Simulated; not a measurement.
**Ligand exchange: C5H12 + SiH(CH3)2I → C4H9I + SiH(CH3)3**

Species: C5H12 (neopentane) `CC(C)(C)C`, singlet; SiH(CH3)2I, singlet; C4H9I (tert-butyl iodide) `CC(C)(C)I`, singlet; SiH(CH3)3 (trimethylsilane), singlet. The partners trade CH3 for I: C–CH3 and Si–I bonds give way to C–I and Si–CH3.

Shapes, held fixed at every level: PBE0-D4/def2-TZVP. Programs: an electronic-structure code. Electronic energies: no zero-point or thermal term.

```csv
level,kind,ΔE (kJ/mol),less CCSD(T)/def2-TZVPP
SPW92/def2-TZVPP,LDA,+92.5,+3.3
B3LYP-D4/def2-TZVPP,global hybrid,+88.1,-1.1
r2SCAN0-D4/def2-TZVPP,global hybrid,+97.9,+8.7
wB97M-V/def2-TZVPP,range-separated hybrid,+94.6,+5.4
wB97X-V/def2-TZVPP,range-separated hybrid,+96.4,+7.2
CCSD(T)/def2-SVP,coupled cluster or CI,+102.3,+13.1
CCSD(T)/def2-TZVPP,coupled cluster or CI,+89.2,0.0
```

The highest level, CCSD(T)/def2-TZVPP, gives ΔE = +89.2 kJ/mol; the levels span +88.1 to +102.3. The column of differences is taken from that level and isn't an error. No measured value is set beside it here. For atoms past krypton def2 sets carry core potentials with scalar relativity. Outer-core shells of I are correlated, in sets that cover them unevenly.

Timing: 31 timed runs behind this (inputs of 11 to 17 atoms) needed 1.3 s to 4.1 min of wall time each (median 9 s), on 2 to 4 threads of AMD EPYC 7R13 or Arm Neoverse V2 (where recorded), plus one NVIDIA H100 GPU for 15 of the runs. Some hosts and some GPUs were shared, so the times are rough. The program was a development build.
